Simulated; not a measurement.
C24H30, a nanocrystal cut from hexagonal diamond, relaxed as a singlet with RKS PBE-D4/def2-SVP, starting from the GFN2-xTB geometry. Force threshold 0.03 eV/Å.

Single mean-field runs in def2-SVP are fitted with def2-universal-jkfit.

Start:

Cartesian coordinates in Å:
```
C -1.968 1.705 1.232
C -1.348 2.946 0.572
C -1.813 -0.811 1.505
C -2.279 -1.820 0.454
C -1.190 0.446 0.837
C -1.211 0.310 -0.691
C -0.146 2.537 -0.277
C -0.587 1.551 -1.357
C -1.079 -2.208 -0.411
C -0.451 -0.961 -1.091
C -0.487 -1.102 -2.617
C 0.599 1.123 -2.217
C 0.132 0.135 -3.285
C -0.797 -1.522 2.400
C 0.275 0.610 1.263
C 0.899 1.851 0.599
C 0.413 -1.908 1.548
C -0.069 -2.908 0.498
C 1.050 -0.659 0.883
C 1.007 -0.782 -0.646
C 2.108 1.428 -0.231
C 1.632 0.459 -1.311
C 2.509 -0.498 1.324
C 3.136 0.740 0.665
H -3.010 1.590 0.924
H -1.956 1.805 2.319
H -2.081 3.448 -0.062
H -1.026 3.662 1.331
H -2.672 -0.507 2.113
H -3.090 -1.414 -0.152
H -2.670 -2.710 0.954
H -2.248 0.228 -1.028
H 0.291 3.426 -0.746
H -1.328 2.042 -1.998
H -1.411 -2.910 -1.185
H -1.522 -1.232 -2.940
H 0.062 -2.003 -2.902
H 1.041 2.002 -2.700
H -0.597 0.626 -3.933
H 0.982 -0.150 -3.907
H -1.249 -2.424 2.818
H -0.504 -0.894 3.242
H 0.320 0.745 2.347
H 1.231 2.558 1.368
H 1.159 -2.393 2.187
H -0.552 -3.752 0.995
H 0.764 -3.313 -0.076
H 1.585 -1.658 -0.951
H 2.562 2.309 -0.699
H 2.493 0.161 -1.919
H 2.544 -0.409 2.412
H 3.065 -1.398 1.051
H 3.481 1.445 1.425
H 4.003 0.455 0.066
```

```csv
step,energy (eV),largest force component (eV/Å),SCF passes
1,-25330.1200,0.612,19
2,-25330.3770,0.181,20
3,-25330.4071,0.045,20
4,-25330.4075,0.004,13
```

Force components are those of the run's own axes.

End:

Cartesian coordinates in Å:
```
C -1.980 1.719 1.242
C -1.356 2.975 0.575
C -1.835 -0.832 1.523
C -2.302 -1.838 0.456
C -1.209 0.448 0.850
C -1.218 0.311 -0.694
C -0.148 2.567 -0.281
C -0.584 1.574 -1.371
C -1.094 -2.240 -0.408
C -0.458 -0.977 -1.105
C -0.491 -1.108 -2.637
C 0.605 1.137 -2.243
C 0.137 0.140 -3.313
C -0.806 -1.536 2.425
C 0.275 0.612 1.269
C 0.911 1.875 0.594
C 0.410 -1.936 1.569
C -0.068 -2.938 0.502
C 1.064 -0.670 0.897
C 1.011 -0.786 -0.648
C 2.133 1.445 -0.234
C 1.647 0.476 -1.326
C 2.528 -0.499 1.334
C 3.163 0.751 0.667
H -3.044 1.597 0.945
H -1.977 1.812 2.349
H -2.100 3.495 -0.063
H -1.033 3.710 1.341
H -2.706 -0.516 2.137
H -3.117 -1.416 -0.165
H -2.727 -2.739 0.950
H -2.269 0.224 -1.034
H 0.298 3.467 -0.758
H -1.342 2.064 -2.020
H -1.426 -2.947 -1.198
H -1.544 -1.251 -2.960
H 0.050 -2.034 -2.927
H 1.055 2.030 -2.729
H -0.596 0.637 -3.983
H 0.998 -0.147 -3.951
H -1.261 -2.443 2.877
H -0.504 -0.889 3.272
H 0.319 0.746 2.369
H 1.244 2.586 1.381
H 1.170 -2.424 2.216
H -0.538 -3.816 0.995
H 0.784 -3.335 -0.085
H 1.595 -1.677 -0.955
H 2.589 2.339 -0.711
H 2.519 0.164 -1.941
H 2.563 -0.422 2.442
H 3.089 -1.421 1.070
H 3.524 1.468 1.434
H 4.051 0.468 0.062
```

By distances, no bond broke or formed. The bond that changes most is C15–C16, from 1.54 to 1.57 Å (atoms count from 1).

No frequencies were taken in this run, so the end may be a saddle point.

It took 19 s on 2 threads of AMD EPYC 7R13 on a shared host and a share (18 GiB) of an NVIDIA H100 80GB HBM3.
